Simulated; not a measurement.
Values are calculated unless marked as measured or tabulated.
Ni3+, configuration [Ar] 3d7. Code: a radial shooting solver on a logarithmic mesh with Libxc functionals. Model: non-relativistic Kohn-Sham, exchange-only B88, spin-unpolarised, spherical densities, point nucleus.

Unscreened Slater integrals over Kohn-Sham orbitals (cm^-1). Empty in this configuration: 4s.

integral    value
F0(3d,3d)  226630
F2(3d,3d)  105310
F4(3d,3d)   65595
F0(3d,3p)  239850
F2(3d,3p)  113660
G1(3d,3p)  140230
G3(3d,3p)   85323
F0(3d,3s)  243730
G2(3d,3s)  106300
F0(3d,2p)  315380
F2(3d,2p)   62306
G1(3d,2p)   46963
G3(3d,2p)   26701
F0(3d,4s)  114390
G2(3d,4s)   13274
F0(3p,3p)  256480
F2(3p,3p)  128320
F0(3p,3s)  260730
G1(3p,3s)  172650
F0(3p,2p)  348600
F2(3p,2p)   69806
G0(3p,2p)   26912
G2(3p,2p)   28354
F0(3p,4s)  116340
G1(3p,4s)  8272.9
F0(3s,3s)  265380
F0(3s,2p)  353550
G1(3s,2p)   28963
F0(3s,4s)  116750
G0(3s,4s)  6019.4
F0(2p,2p)  925160
F2(2p,2p)  436950
F0(2p,4s)  126010
G1(2p,4s)  3180.3
F0(4s,4s)   91342

Derived for the open shells (J is the average intra-shell exchange parameter used in DFT+U). 3d: Racah B = F2/49 - 5 F4/441 = 1405 cm^-1, C = 35 F4/441 = 5206 cm^-1, C/B = 3.70, F4/F2 = 0.623, J = (F2 + F4)/14 = 12210 cm^-1.

Cost: the calculation behind this took 0.06 s of wall time on one thread (processor not recorded).
